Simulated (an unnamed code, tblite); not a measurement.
Species of one formula, C12H30I2P2Pd (singlet), each relaxed with PBE-D4/def2-SVP in the unnamed code.

In the def2 sets I, Pd take a core potential; there is no spin–orbit coupling. The xTB rows come from tblite. Correlated methods freeze 30 core orbitals; core or outer-core shells of I, Pd are correlated, in sets that lack core-valence functions. Single mean-field runs in def2-SVP, def2-TZVP are fitted with def2-universal-jkfit.

A: At MP2/def2-TZVP the test of the restricted singlet for broken spin symmetry was undecided. B: At MP2/def2-TZVP the test of the restricted singlet for broken spin symmetry was undecided.

Other spin states weren't relaxed.

A: trans-PdI2(PEt3)2 (C12H30I2P2Pd)

B: cis-PdI2(PEt3)2 (C₁₂H₃₀I₂P₂Pd)

Task: Estimate their order by electronic energy at PBE0-D4/def2-TZVP, counted from the lowest.

Result: A (0.0) < B (13.0), in kcal/mol.

Task: Do the other levels pick the same lowest one?

Result: All that were run do. Energies above each level's lowest (kcal/mol):

| level | A | B |
| --- | --- | --- |
| GFN1-xTB | 0.0 | 11.4 |
| GFN2-xTB | 0.0 | 16.8 |
| HF/def2-TZVP | 0.0 | 19.7 |
| PBE-D4/def2-SVP | 0.0 | 11.7 |
| PBE-D4/def2-TZVP | 0.0 | 11.3 |
| r2SCAN-D4/def2-TZVP | 0.0 | 11.5 |
| B97M-V/def2-TZVP | 0.0 | 12.7 |
| PBE0-D4/def2-SVP | 0.0 | 13.6 |
| PBE0-D4/def2-TZVP | 0.0 | 13.0 |
| MP2/def2-TZVP | 0.0 | 10.7 |
Point groups (tolerance 0.1 Å): A not assigned, B C2. A and B have the same bonds, so they are conformers or stereoisomers.

Run times (inputs of 47 atoms), wall time on AMD EPYC 7R13: MP2/def2-TZVP single point in the unnamed code (2 runs), 15 to 16 s each on one NVIDIA H100 GPU, with 4 threads. Each time covers all that its run computed. The hosts and some GPUs were shared, and the unnamed code was a development build.
